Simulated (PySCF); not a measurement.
Job file and geometry (Å, from GFN2-xTB) of an NMR shielding run on `C=C(C)C[C]1([GaH2])CC1`, C$_{7}$H$_{13}$Ga, GIAO PBE0/pcSseg-1 NMR shielding, non-relativistic, gas phase in PySCF; density fitting, a coarse starting grid and PySCF grid level 2 are the driver's defaults:

```
$ OMP_NUM_THREADS=1 python probes_run.py task.json out

{"job": {"kind": "nmr", "xc": "PBE0", "basis": "pcSseg-1"}, "charge": 0, "multiplicity": 1}
C      1.585296    -0.188982     1.621117
C      0.861690    -0.854957     0.703831
C      1.479323    -1.515492    -0.478605
C     -0.631226    -0.743859     0.692528
C     -0.888877     0.526793    -0.139130
Ga     0.746888     1.695092     0.161737
C     -1.482680     0.337295    -1.517938
C     -2.323140     0.893577    -0.415311
H      1.118723     0.199971     2.519158
H      2.666668    -0.229691     1.623512
H      1.197268    -0.951711    -1.374797
H      2.564350    -1.539514    -0.402818
H      1.102590    -2.530953    -0.592573
H     -1.109000    -1.622980     0.254368
H     -1.012254    -0.600210     1.707899
H      1.822785     1.773647    -0.975228
H      0.858938     2.827801     1.238090
H     -1.703038    -0.665726    -1.859685
H     -1.170292     1.006710    -2.312608
H     -3.097922     0.259469    -0.005185
H     -2.595009     1.940663    -0.448831
```

Task: What does the program print?

Result: 
```
coarse grid: 75816 points
cycle   1  E = -2198.4201928082  dE =  4.127e-01  |g| = 1.005e+00  |ddm| = 4.204e+00
cycle   2  E = -2198.3695042922  dE =  5.069e-02  |g| = 1.158e+00  |ddm| = 1.207e+00
cycle   3  E = -2198.5213886908  dE = -1.519e-01  |g| = 1.023e-01  |ddm| = 7.700e-01
cycle   4  E = -2198.5227297298  dE = -1.341e-03  |g| = 5.270e-02  |ddm| = 1.331e-01
cycle   5  E = -2198.5233972277  dE = -6.675e-04  |g| = 1.130e-02  |ddm| = 5.731e-02
cycle   6  E = -2198.5234266606  dE = -2.943e-05  |g| = 3.363e-03  |ddm| = 1.349e-02
cycle   7  E = -2198.5234293747  dE = -2.714e-06  |g| = 9.835e-04  |ddm| = 4.179e-03
final grid: 161584 points
cycle   8  E = -2198.5234455459  dE =  1.366e-07  |g| = 1.425e-03  |ddm| = 3.962e-03
cycle   9  E = -2198.5234447925  dE =  7.534e-07  |g| = 2.271e-03  |ddm| = 3.678e-03
cycle  10  E = -2198.5234460419  dE = -1.249e-06  |g| = 1.544e-04  |ddm| = 2.150e-03
cycle  11  E = -2198.5234460480  dE = -6.051e-09  |g| = 3.371e-05  |ddm| = 1.902e-04
cycle  12  E = -2198.5234460482  dE = -2.560e-10  |g| = 4.521e-06  |ddm| = 4.246e-05
converged SCF energy = -2198.5234460482

GIAO shielding tensors (ppm)
atom      isotropic    diamagn.    paramagn.     s11        s22        s33       span
  0 C       82.118     254.693    -172.575     -3.844    105.082    145.115    148.959
  1 C        3.340     261.737    -258.398   -129.253    -24.037    163.309    292.562
  2 C      158.308     248.599     -90.291    141.929    149.876    183.121     41.192
  3 C      134.812     248.068    -113.256    118.473    136.373    149.589     31.116
  4 C      177.754     256.302     -78.548    141.870    164.594    226.798     84.928
  5 Ga    1395.936    2638.636   -1242.699   1298.288   1414.916   1474.605    176.318
  6 C      168.845     251.506     -82.661    126.430    175.326    204.780     78.351
  7 C      175.208     253.568     -78.360    141.700    176.862    207.064     65.364
  8 H       26.299      31.709      -5.409     22.543     24.677     31.678      9.135
  9 H       26.890      31.373      -4.483     23.898     25.481     31.291      7.393
 10 H       28.213      31.222      -3.009     23.875     30.069     30.695      6.819
 11 H       29.611      30.216      -0.605     25.454     28.122     35.257      9.803
 12 H       29.626      29.484       0.142     25.391     27.847     35.641     10.250
 13 H       30.424      33.508      -3.085     27.210     28.614     35.447      8.237
 14 H       28.469      32.743      -4.273     24.773     27.092     33.543      8.770
 15 H       26.809      29.977      -3.168     21.152     22.496     36.779     15.627
 16 H       26.462      29.221      -2.759     20.614     21.805     36.968     16.354
 17 H       31.385      32.228      -0.843     26.938     28.047     39.171     12.233
 18 H       31.060      31.658      -0.598     25.406     27.629     40.146     14.739
 19 H       31.247      31.918      -0.671     25.612     28.317     39.812     14.200
 20 H       31.134      31.639      -0.505     24.931     27.595     40.877     15.946
```

Relativistic effects, spin–orbit coupling among them, are left out; they matter for Ga and for the light atoms bonded to it.

Size and cost of the density-fitted run: 225 basis functions, 70 s wall time on 1 thread of an Arm Neoverse V1, shared host; peak memory 0.99 GiB.
